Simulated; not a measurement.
The gradient vanishes at this geometry of hexafluoroethane (point group D3h).

```xyz
8

F      1.4036    -0.3040    -1.0193
C      0.7776    -0.0681     0.1235
F      1.2573     1.0493     0.6479
F      1.0229    -1.0678     0.9566
C     -0.7776     0.0681    -0.1235
F     -1.0524    -0.0901    -1.4092
F     -1.4330    -0.8520     0.5675
F     -1.1983     1.2648     0.2567
```
Charge 0, spin multiplicity 1.

### Question
Is this stationary point a minimum or a saddle point for PBE0-D3(BJ)/def2-TZVP, restricted as run? Give the evidence from the Hessian.

### Answer
First-order saddle, 64i cm⁻¹. Harmonic wavenumbers (cm⁻¹): 64i, 273, 273, 371, 371, 372 (the lowest ones). The imaginary mode is the torsion about the C–C bond: all six F atoms move equally, the two CF₃ groups turning in opposite senses. Stepping along it and relaxing lowers the energy by 3.48 kcal/mol: the bonds are kept (that point against this one: another conformation, F–C–C–F torsions 60° against 0/120°), and the point group is then D3d (minimum). The finite-difference Hessian keeps the D3 coordination weights fixed.
